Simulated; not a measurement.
# Molecular dynamics of CH₄Cl₂Si

input.yaml

```yaml
crystal:
  periodic: [false, false, false]
  atoms:
    - { symbol: Si, position_ang: [-0.561516, -0.096932, 0.427443] }
    - { symbol: H, position_ang: [0.934917, -0.123375, 1.356364] }
    - { symbol: Cl, position_ang: [2.144165, 0.29326, 0.606893] }
    - { symbol: C, position_ang: [-0.894275, 1.47444, -0.576512] }
    - { symbol: H, position_ang: [-1.980424, 1.534019, -0.803663] }
    - { symbol: H, position_ang: [-0.601585, 2.373841, 0.001493] }
    - { symbol: H, position_ang: [-0.343984, 1.457514, -1.539018] }
    - { symbol: Cl, position_ang: [-0.820399, -1.639567, -0.973102] }
basis:
  gaussian: { orbitals: def2-SVP }
hamiltonian:
  xc: pbe
  dispersion: d4
md:
  timestep: 0.5
  n_steps: 200
  ensemble: nve
  temperature: 300.0
  initial_velocities: maxwell_boltzmann
  seed: 3000
```

Launched with:

```bash
$ dft run input.yaml --threads 2 --pin off --max-ram 3072MiB --backend cpu --events-out ev --progress --plain --runs-dir out
```

It starts at the highest image of a converged band, a first-order saddle point between two minima.

Output, in part (step lines, the closing report, with atoms numbered from 0):

```
md step     0: t =     0.00 fs  T =   300.0 K  F+E_penalty+E_count = -33998.61201834 eV  E_kin = 0.232668 eV  conserved = -33998.37935034 eV  (27 SCF iters)
md step     1: t =     0.50 fs  T =   294.8 K  F+E_penalty+E_count = -33998.60788663 eV  E_kin = 0.228631 eV  conserved = -33998.37925544 eV  (30 SCF iters)
md step     2: t =     1.00 fs  T =   280.9 K  F+E_penalty+E_count = -33998.59691166 eV  E_kin = 0.217850 eV  conserved = -33998.37906169 eV  (30 SCF iters)
md step     3: t =     1.50 fs  T =   262.0 K  F+E_penalty+E_count = -33998.58206115 eV  E_kin = 0.203228 eV  conserved = -33998.37883326 eV  (30 SCF iters)
md step     4: t =     2.00 fs  T =   242.8 K  F+E_penalty+E_count = -33998.56689921 eV  E_kin = 0.188269 eV  conserved = -33998.37863047 eV  (30 SCF iters)
md step     5: t =     2.50 fs  T =   227.1 K  F+E_penalty+E_count = -33998.55462517 eV  E_kin = 0.176127 eV  conserved = -33998.37849795 eV  (30 SCF iters)
md step     6: t =     3.00 fs  T =   217.8 K  F+E_penalty+E_count = -33998.54734839 eV  E_kin = 0.168889 eV  conserved = -33998.37845988 eV  (30 SCF iters)
md step     7: t =     3.50 fs  T =   215.5 K  F+E_penalty+E_count = -33998.54568829 eV  E_kin = 0.167169 eV  conserved = -33998.37851946 eV  (30 SCF iters)
[... lines left out ...]
Total energy: -33999.48313202 eV, -1249.4579594244 hartree
Atom 0 at    -0.448806     0.008973     0.291371 Å, force     1.419867     1.438883    -1.809289 eV/Å
Atom 1 at    -1.644199    -0.292992     1.011212 Å, force    -0.485013    -0.506447     2.150871 eV/Å
Atom 2 at     1.892352     0.144592     0.507481 Å, force    -2.601478    -0.075200     0.341058 eV/Å
Atom 3 at    -0.943565     1.799422    -0.348860 Å, force     2.880298    -1.139255    -2.062891 eV/Å
Atom 4 at    -1.118591     2.562157     0.382495 Å, force    -0.937641     0.495025     1.179524 eV/Å
Atom 5 at     0.121770     2.079523    -0.608681 Å, force    -0.296109     0.174044    -0.216112 eV/Å
Atom 6 at    -1.446702     1.989128    -1.345633 Å, force    -0.175703    -0.515310     0.913658 eV/Å
Atom 7 at    -0.581563    -1.716070    -0.855082 Å, force     0.195780     0.128259    -0.496819 eV/Å
Dipole moment:    -0.322697     0.304494     0.070713 e Å
```

The steps, from the saved trajectory:

| time (fs) | T (K) | potential energy less start (eV) | conserved less start (meV/atom) |
| --- | --- | --- | --- |
| 0 | 300 | 0.000 | 0.00 |
| 3 | 218 | 0.065 | 0.11 |
| 6 | 229 | 0.055 | 0.02 |
| 9 | 181 | 0.093 | 0.11 |
| 12 | 218 | 0.064 | 0.05 |
| 15 | 200 | 0.078 | 0.07 |
| 18 | 192 | 0.084 | 0.06 |
| 21 | 184 | 0.091 | 0.05 |
| 24 | 168 | 0.103 | 0.10 |
| 27 | 224 | 0.059 | 0.04 |
| 30 | 229 | 0.056 | 0.12 |
| 33 | 364 | -0.049 | 0.06 |
| 36 | 608 | -0.238 | 0.14 |
| 39 | 1201 | -0.698 | 0.07 |
| 42 | 1944 | -1.275 | -0.03 |
| 45 | 2402 | -1.631 | -0.10 |
| 48 | 2356 | -1.595 | -0.06 |
| 51 | 2090 | -1.388 | 0.00 |
| 54 | 1872 | -1.220 | -0.05 |
| 57 | 1558 | -0.976 | -0.01 |
| 60 | 1388 | -0.842 | 0.17 |
| 63 | 2046 | -1.355 | -0.13 |
| 66 | 2345 | -1.587 | -0.14 |
| 69 | 2114 | -1.407 | -0.03 |
| 72 | 1929 | -1.264 | -0.03 |
| 75 | 1819 | -1.178 | -0.09 |
| 78 | 1526 | -0.951 | -0.06 |
| 81 | 1335 | -0.801 | 0.20 |
| 84 | 2285 | -1.541 | -0.18 |
| 87 | 2833 | -1.966 | -0.25 |
| 90 | 2431 | -1.653 | 0.01 |
| 93 | 2101 | -1.396 | 0.01 |
| 96 | 2006 | -1.324 | -0.06 |
| 99 | 1665 | -1.059 | -0.07 |

All steps were run. The conserved energy stayed within 0.29 meV per atom of its start (net change 0.1 meV per atom), so the integration is sound. The kinetic energy rose, since the run started high on the potential surface and went downhill. A run of 0.1 ps of so small a system gives no equilibrium averages. The orbitals stay closed-shell, which can raise the energy where a bond breaks towards radicals; this wasn't checked here.

Between its relaxed ends the band would form H2–Cl3 and break Si1–H2, Si1–Cl3. These pairs go: H2–Cl3 1.48 → 3.60 Å, Si1–H2 1.76 → 1.43 Å, Si1–Cl3 2.74 → 2.36 Å. In the last frame they stand as before the step (other bonds may differ from the relaxed reactants and products). It ends as one piece, CH4Cl2Si. Pairs count as bonded within 1.25 times the sum of covalent radii (0.12 Å more for H–H).

Last frame:

```xyz
8
Properties=species:S:1:pos:R:3
Si -0.449 0.009 0.291
H -1.644 -0.293 1.011
Cl 1.892 0.145 0.507
C -0.944 1.799 -0.349
H -1.119 2.562 0.383
H 0.122 2.079 -0.609
H -1.447 1.989 -1.346
Cl -0.582 -1.716 -0.855
```

The run took 4.6 min on 2 threads of Arm Neoverse V2, with other jobs on the host, peak memory 0.12 GiB.
